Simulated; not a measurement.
Reactions of CH$_{7}$GeNO (`[CH3][GeH]([NH2])[OH]`).

Calculated with an electronic-structure code (gas phase, PBE0-D4/def2-TZVP geometries, no zero-point term in ΔE). CCSD(T)/CBS adds triple-zeta CCSD(T) − MP2 to the extrapolated MP2 energy (def2 sets, frozen cores). This one scheme is used for every species. DFT in def2-TZVPP. B3LYP here is the variant with VWN-RPA as its local correlation; programs differ in this. def2 core potentials past Kr. For Ge, In outer-core shells are correlated without core-valence functions, which leaves a few kJ/mol of doubt a bond. Scalar relativity is left out up to krypton. Each species was taken in one conformer, which may not be the lowest. Close contacts that the SMILES don't draw, and that count in the energies: Cl···B 2.14 Å in `S[SiH2]BCCl`.

| reaction | CCSD(T)/CBS(def2) (kJ/mol) |
| --- | --- |
| `[CH3][GeH]([NH2])[OH]` + `CC#CS` → `[CH3][GeH]([NH2])[SH]` + `CC#CO` | 54 |
| `[CH3][GeH]([NH2])[OH]` + `CCS(C)(=O)=O` → `[NH2][GeH2][OH]` + `CC(C)S(C)(=O)=O` | 39 |
| `[CH3][GeH]([NH2])[OH]` + `CO[SiH](F)S` → `[CH3][Ge]([NH2])([OH])[F]` + `CO[SiH2]S` | 67 |
| `[CH3][GeH]([NH2])[OH]` + `S[SiH2]BCCl` → `[NH2][GeH]([OH])[CH2]Cl` + `CB[SiH2]S` | 20 |
| `[CH3][GeH]([NH2])[OH]` + `CC1OB1N` → `[CH3][GeH]([NH2])[NH2]` + `CC1OB1O` | 19 |
| `[CH3][GeH]([NH2])[OH]` + `CC#C[SiH3]` → `CC#C[SiH2]C` + `[NH2][GeH2][OH]` | ? |
| `[CH3][GeH]([NH2])[OH]` + `[NH2][In]([NH2])[OH]` → `C[O][In]([NH2])[NH2]` + `[NH2][GeH2][OH]` | ? |

Question: Fill in the missing values. (Best estimate.)

Answer: the program gave: `[CH3][GeH]([NH2])[OH]` + `CC#C[SiH3]` → `CC#C[SiH2]C` + `[NH2][GeH2][OH]`: +3.5 kJ/mol; `[CH3][GeH]([NH2])[OH]` + `[NH2][In]([NH2])[OH]` → `C[O][In]([NH2])[NH2]` + `[NH2][GeH2][OH]`: +111.6 kJ/mol.

Largest T1 diagnostic: 0.015, for `[NH2][In]([NH2])[OH]`.

Wall times of runs on species here (8 to 17 atoms): PBE0-D4/def2-TZVPP single point (20 runs), 1.1 to 11 s each on 2 to 4 threads, plus one NVIDIA H100 GPU for 2 of the runs; PBE0-D4/def2-TZVP vibrational analysis (11 runs), 42 s to 7.2 min each on 2 to 4 threads, plus one NVIDIA H100 GPU for one of the runs. They ran on various AMD EPYC, Arm Neoverse and Intel Xeon processors. The hosts and some GPUs were shared, so the times are rough. The program was a development build.
